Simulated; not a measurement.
Results of a calculation; reference values are marked as such.
All-electron atom: the thorium ion Th80+ in [Ne]. Level of theory: scalar-relativistic Kohn-Sham, PBEsol, spin-polarised, spherical densities, finite nucleus; Fermi nuclear charge, rms radius 5.7848 fm (a radial shooting solver on a logarithmic mesh with Libxc functionals).

Normalised radial functions P(r) = r R(r), r in bohr:

```
   r/bohr * 1s, o 2p (the largest magnitude, 7.4, reaches the edge; | marks zero, & curves that meet)
0.0008839 o                   *
  0.00117 o                       *
  0.00156 |o                          *
 0.002064 |o                                *
 0.002731 |o                                     *
 0.003613 | o                                          *
 0.004781 |  o                                              *
 0.006326 |    o                                               *
  0.00837 |      o                                               *
  0.01107 |          o                                         *
  0.01465 |              o                                *
  0.01939 |                    o                 *
  0.02565 |                         o*
  0.03394 |               *             o
  0.04491 |       *                      o
  0.05942 |  *                        o
  0.07862 |*                  o
    0.104 *          o
   0.1376 *    o
   0.1821 *o
```

1s: eigenvalue -118037 eV, 0 radial nodes, <r> = 0.0141 bohr, 90 % of the charge inside 0.0260 bohr. 2p: eigenvalue -24812 eV, 0 radial nodes, <r> = 0.0539 bohr, 90 % of the charge inside 0.0878 bohr.

Timing: the calculation behind this took 0.07 s of wall time on one thread (processor not recorded).
